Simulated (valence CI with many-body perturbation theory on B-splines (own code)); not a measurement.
# Bk15+: calculated level list

Level of theory: relativistic CI+MBPT: four valence electrons over a frozen Dirac-Fock core [Xe] 4f14 5d10, radial functions for each j: 7 s, 7 p, 7 d, 7 f, 4 g, 2 h, with the one-electron correlation potential Σ1 (screened to all orders), the two-electron term Σ2, the three-electron term Σ3, Breit, model QED; selected single and double excitations, second order for the rest, scaled by the run's own slope (own B-spline code, finite nucleus).

No measured levels were compared; by estimate terms of the open shell hold to a few per cent of their energy, and close levels can change places; configurations with another count of f electrons can be misplaced by thousands of cm⁻¹. Among the levels kept, up to 290 cm⁻¹ of a level comes from second order outside the variational space, and about a tenth of that is noise between levels of different J, which matters for small intervals.

Levels 46 to 90 of 214, with energies above the lowest level, (6s^2 6p1/2^2) J=0. "Leading %" is the weight of the configuration and term that name the level; weights of strongly mixed levels are sums over their largest components and can fall short. In the jj column 3d3/2^4 stands for four electrons in 3d with j = 3/2. Lifetimes count E1, E2, E3, M1 and M2 decay at the calculated energies, and are blank where another channel may lead or the interval is too uncertain; long ones can be off by a factor of two.

| No. | Configuration | Term | J | E (eV) | Leading % | Lifetime | g | Leading jj |
| --- | --- | --- | --- | --- | --- | --- | --- | --- |
| 46 | 5f²6s6p | ⁵D° | 0 | 35.758 | 71 | 12.2 ns |  | 5f5/2^2 6s 6p1/2 (76 %) |
| 47 | 5f²6s6p | ⁵G° | 6 | 35.971 | 40 | 811 ps | 1.205 | 5f5/2 5f7/2 6s 6p1/2 (55 %) |
| 48 | 5f²6s6p | ⁵G° | 5 | 36.055 | 25 | 537 ps | 1.159 | 5f5/2 5f7/2 6s 6p1/2 (78 %) |
| 49 | 5f²6s6p | ³H° | 4 | 36.177 | 29 | 798 ps | 0.974 | 5f5/2 5f7/2 6s 6p1/2 (57 %) |
| 50 | 5f²6s6p | ³I° | 5 | 36.454 | 44 | 388 ps | 0.991 | 5f5/2 5f7/2 6s 6p1/2 (85 %) |
| 51 | 5f²6s6p | ⁵D° | 1 | 36.494 | 65 | 2.68 ns | 1.583 | 5f5/2 5f7/2 6s 6p1/2 (86 %) |
| 52 | 5f³6s | ⁵I° | 4 | 36.597 | 24 | 740 ps | 1.009 | 5f5/2 5f7/2 6s 6p1/2 (49 %) |
| 53 | 5f²6s6p | ³G° | 3 | 36.869 | 45 | 421 ps | 0.976 | 5f5/2 5f7/2 6s 6p1/2 (74 %) |
| 54 | 5f³6s | ⁵I° | 4 | 36.938 | 29 | 794 ps | 1.035 | 5f5/2 5f7/2 6s 6p1/2 (47 %) |
| 55 | 5f²6s6p | ³I° | 7 | 36.965 | 37 | 535 ps | 1.176 | 5f5/2 5f7/2 6s 6p1/2 (52 %) |
| 56 | 5f²6s6p | ³F° | 2 | 37.382 | 26 | 592 ps | 1.113 | 5f5/2 5f7/2 6s 6p1/2 (83 %) |
| 57 | 5f²6s6p | ³H° | 4 | 37.418 | 29 | 551 ps | 0.862 | 5f5/2 5f7/2 6s 6p1/2 (64 %) |
| 58 | 5f²6s6p | ³K° | 6 | 37.495 | 41 | 1.67 ns | 0.999 | 5f5/2 5f7/2 6s 6p1/2 (66 %) |
| 59 | 5f²6s6p | ⁵P° | 1 | 37.565 | 36 | 455 ps | 1.973 | 5f5/2^2 6s 6p1/2 (57 %) |
| 60 | 5f²6s6p | ³F° | 4 | 37.609 | 37 | 788 ps | 1.131 | 5f7/2^2 6s 6p1/2 (59 %) |
| 61 | 5f²6s6p | ⁵D° | 2 | 37.669 | 27 | 817 ps | 1.380 | 5f5/2 5f7/2 6s 6p1/2 (74 %) |
| 62 | 5f²6s6p | ³F° | 3 | 37.688 | 21 | 419 ps | 1.083 | 5f5/2 5f7/2 6s 6p1/2 (76 %) |
| 63 | 5f³6s | ⁵I° | 5 | 37.691 | 77 | 5.09 ns | 0.936 | 5f5/2^2 5f7/2 6s (47 %) |
| 64 | 5f²6s6p | ³D° | 1 | 38.217 | 24 | 513 ps | 0.941 | 5f5/2 5f7/2 6s 6p1/2 (57 %) |
| 65 | 5f²6s6p | ³G° | 3 | 38.429 | 26 | 409 ps | 1.153 | 5f5/2 5f7/2 6s 6p1/2 (82 %) |
| 66 | 5f²6s6p | ³G° | 5 | 38.551 | 26 | 461 ps | 1.025 | 5f5/2 5f7/2 6s 6p1/2 (77 %) |
| 67 | 5f²6s6p | ³F° | 2 | 38.602 | 38 | 807 ps | 1.016 | 5f7/2^2 6s 6p1/2 (49 %) |
| 68 | 5f³6s | ⁵I° | 6 | 38.785 | 46 | 916 ps | 1.075 | 5f5/2^2 5f7/2 6s (39 %) |
| 69 | 5f³6s | ⁵I° | 6 | 38.813 | 44 | 787 ps | 1.073 | 5f5/2^2 5f7/2 6s (40 %) |
| 70 | 5f²6s6p | ³G° | 5 | 38.968 | 27 | 507 ps | 1.124 | 5f7/2^2 6s 6p1/2 (77 %) |
| 71 | 5f²6s6p | ³P° | 2 | 39.231 | 31 | 686 ps | 1.351 | 5f7/2^2 6s 6p1/2 (47 %) |
| 72 | 5f²6s6p | ³K° | 7 | 39.305 | 24 | 694 ps | 1.093 | 5f7/2^2 6s 6p1/2 (42 %) |
| 73 | 5f³6s | ⁵F° | 1 | 39.403 | 72 | 1.67 ns | 0.193 | 5f5/2^3 6s (44 %) |
| 74 | 5f²6s6p | ³P° | 0 | 39.601 | 49 | 532 ps |  | 5f5/2 5f7/2 6s 6p1/2 (86 %) |
| 75 | 5f²6s6p | ¹G° | 4 | 39.693 | 26 | 471 ps | 1.056 | 5f7/2^2 6s 6p1/2 (81 %) |
| 76 | 5f³6s | ⁵F° | 2 | 39.775 | 70 | 4.88 ns | 1.013 | 5f5/2^3 6s (42 %) |
| 77 | 5f²6s6p | ³I° | 5 | 39.849 | 28 | 486 ps | 1.006 | 5f7/2^2 6s 6p1/2 (68 %) |
| 78 | 5f²6s6p | ³D° | 3 | 39.956 | 38 | 412 ps | 1.156 | 5f7/2^2 6s 6p1/2 (78 %) |
| 79 | 5f³6s | ⁵I° | 7 | 39.961 | 82 | 3.45 ns | 1.159 | 5f5/2 5f7/2^2 6s (64 %) |
| 80 | 5f²6s6p | ³D° | 1 | 40.016 | 59 | 432 ps | 0.771 | 5f5/2 5f7/2 6s 6p1/2 (64 %) |
| 81 | 5f³6s | ³I° | 5 | 40.157 | 28 | 3.62 ns | 1.011 | 5f5/2^3 6s (41 %) |
| 82 | 5f²6s6p | ³K° | 6 | 40.162 | 18 | 390 ps | 1.024 | 5f7/2^2 6s 6p1/2 (60 %) |
| 83 | 5f³6s | ⁵F° | 3 | 40.182 | 54 | 1.53 ns | 1.207 | 5f5/2^2 5f7/2 6s (52 %) |
| 84 | 5f³6s | ⁵G° | 2 | 40.244 | 82 | 7.10 ns | 0.429 | 5f5/2^3 6s (54 %) |
| 85 | 5f³6s | ⁵F° | 4 | 40.624 | 28 | 6.71 ns | 1.069 | 5f5/2^2 5f7/2 6s (74 %) |
| 86 | 5f³6s | ⁵G° | 3 | 40.676 | 63 | 1.63 ns | 1.000 | 5f5/2^2 5f7/2 6s (50 %) |
| 87 | 5f³6s | ⁵I° | 8 | 40.814 | 79 | 34.9 ms | 1.221 | 5f5/2 5f7/2^2 6s (49 %) |
| 88 | 5f³6s | ⁵F° | 3 | 40.865 | 27 | 674 ps | 1.131 | 5f7/2^2 6s 6p1/2 (43 %) |
| 89 | 5f²6s6p | ³D° | 2 | 41.138 | 26 | 659 ps | 1.147 | 5f7/2^2 6s 6p1/2 (50 %) |
| 90 | 5f³6s | ³I° | 5 | 41.159 | 46 | 6.28 ns | 1.064 | 5f5/2^2 5f7/2 6s (88 %) |

Where two levels of one J and parity lie close, their mixing, g and order are uncertain.

The run behind this took 5.9 min on one thread of Intel Xeon at 2.3 GHz. The host was shared with other jobs, which can slow a run.
